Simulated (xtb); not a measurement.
xtb was given this input:
```
$ xtb mol.xyz --gfn 0 --chrg -1 --etemp 10 --json

# file mol.xyz
6

C      0.00179213    -0.00082963     0.34805219
C      0.00811735    -0.00375776     1.57647903
C     -0.00588691     0.00272522    -1.14330257
H      0.03963094     1.02847941    -1.56026013
H      0.85557099    -0.54993143    -1.56822380
H     -0.91933737    -0.46737496    -1.55888795
```

Q: What does this run give for the partial charges in atom order, total energy (a free energy at this electronic temperature), HOMO-LUMO gap?

A: 
```
Quantity                                                                                                         Result
-----------------------------------------------------------  ----------------------------------------------------------
partial charges in atom order                                C1 -0.05, C2 -0.58, C3 -0.26, H4 -0.04, H5 -0.04, H6 -0.04
total energy (a free energy at this electronic temperature)                                                  -9.3876 Eh
HOMO-LUMO gap                                                                                                   5.93 eV
```
